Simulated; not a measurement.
A structure relaxed at PBE0-D4/def2-TZVP, charge 0, multiplicity 1:

```xyz
15

C    -1.797   -1.242   -0.434
C    -1.946   -0.218    0.389
C    -0.844    0.552    1.032
O     0.443    0.056    0.688
C     1.099    0.700   -0.296
C     2.413    0.037   -0.572
O     0.678    1.671   -0.861
H    -0.815   -1.613   -0.706
H    -2.655   -1.744   -0.864
H    -2.943    0.130    0.649
H    -0.912    1.608    0.757
H    -0.915    0.475    2.121
H     2.242   -0.979   -0.935
H     2.994   -0.041    0.349
H     2.960    0.608   -1.317
```

Q: Give its formula and SMILES.

A: C5H8O2, `C=CCOC(C)=O`.

Q: Point group (tolerance 0.08 Å, 0.16 Å for H)?

A: C1.

Q: Summarise the bond lengths by kind.

A: 3 × C–C 1.323 to 1.497 Å; 8 × C–H 1.083 to 1.094 Å; 3 × C–O 1.199 to 1.422 Å.

Program: an electronic-structure code.

Wall time of a run on this molecule (15 atoms): PBE0-D4/def2-TZVP relaxation, 2.2 min. It ran on one NVIDIA H100 GPU, with 2 threads of AMD EPYC 7R13. The host and GPU were shared with other jobs. The program was a development build.
